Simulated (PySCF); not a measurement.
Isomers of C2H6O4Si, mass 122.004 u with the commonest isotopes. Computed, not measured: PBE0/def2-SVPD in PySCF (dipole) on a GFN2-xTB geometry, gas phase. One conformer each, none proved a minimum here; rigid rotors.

Question: Order these by radius of gyration √(Σ m r²/M), largest first.
A. `[CH3:1][O:2][C:3](=[O:4])[SiH:5]([OH:6])[OH:7]` with C1–O2–C3–O4 1°, O2–C3–Si5–O6 158°, C3–Si5–O6–H 37°, C3–Si5–O7–H 164°
B. `[CH3:1][Si:2]([OH:3])([OH:4])[O:5][CH:6]=[O:7]` with C1–Si2–O3–H -73°, C1–Si2–O4–H -174°, C1–Si2–O5–C6 85°, Si2–O5–C6–O7 2°
C. `[O:1]=[C:2]([OH:3])[CH2:4][O:5][SiH2:6][OH:7]` with O1–C2–O3–H 0°, O1–C2–C4–O5 -7°, C2–C4–O5–Si6 72°, C4–O5–Si6–O7 179°, O5–Si6–O7–H 36°

Answer: C (2.097 Å), A (1.954 Å), B (1.779 Å).

Question: Order these by rotational constant B, largest first.
A. `[CH3:1][O:2][C:3](=[O:4])[SiH:5]([OH:6])[OH:7]` with C1–O2–C3–O4 1°, O2–C3–Si5–O6 158°, C3–Si5–O6–H 37°, C3–Si5–O7–H 164°
B. `[CH3:1][Si:2]([OH:3])([OH:4])[O:5][CH:6]=[O:7]` with C1–Si2–O3–H -73°, C1–Si2–O4–H -174°, C1–Si2–O5–C6 85°, Si2–O5–C6–O7 2°
C. `[O:1]=[C:2]([OH:3])[CH2:4][O:5][SiH2:6][OH:7]` with O1–C2–O3–H 0°, O1–C2–C4–O5 -7°, C2–C4–O5–Si6 72°, C4–O5–Si6–O7 179°, O5–Si6–O7–H 36°

Answer: B (1639 MHz), A (1416 MHz), C (1057 MHz).

Question: Order these by out-of-plane moment Σ m c² = (Ia + Ib − Ic)/2, largest first.
A. `[O:1]=[C:2]([OH:3])[CH2:4][O:5][SiH2:6][OH:7]` with O1–C2–O3–H 0°, O1–C2–C4–O5 -7°, C2–C4–O5–Si6 72°, C4–O5–Si6–O7 179°, O5–Si6–O7–H 36°
B. `[CH3:1][O:2][C:3](=[O:4])[SiH:5]([OH:6])[OH:7]` with C1–O2–C3–O4 1°, O2–C3–Si5–O6 158°, C3–Si5–O6–H 37°, C3–Si5–O7–H 164°
C. `[CH3:1][Si:2]([OH:3])([OH:4])[O:5][CH:6]=[O:7]` with C1–Si2–O3–H -73°, C1–Si2–O4–H -174°, C1–Si2–O5–C6 85°, Si2–O5–C6–O7 2°

Answer: C (73.24 u·Å²), A (20.31 u·Å²), B (13.61 u·Å²).

| SMILES | point group | Ia (u·Å²) | Ib (u·Å²) | Ic (u·Å²) | κ | μa (D) | μb (D) | μc (D) |
| --- | --- | --- | --- | --- | --- | --- | --- | --- |
| COC(=O)[SiH](O)O | C1 | 122.54 | 356.99 | 452.31 | -0.80 | 0.05 | 0.83 | 0.50 |
| C[Si](O)(O)OC=O | C1 | 151.14 | 308.37 | 313.03 | -0.97 | 0.23 | 0.29 | 1.07 |
| O=C(O)CO[SiH2]O | C1 | 78.50 | 478.31 | 516.19 | -0.97 | 2.43 | 1.07 | 0.11 |

Time and hardware: 3 timed runs behind this (TDDFT PBE0/def2-SVPD; inputs of 13 atoms) took 32 to 71 s of wall time each, on one thread of Arm Neoverse N1 or Arm Neoverse V2. The hosts were shared with other jobs, which can slow a run.
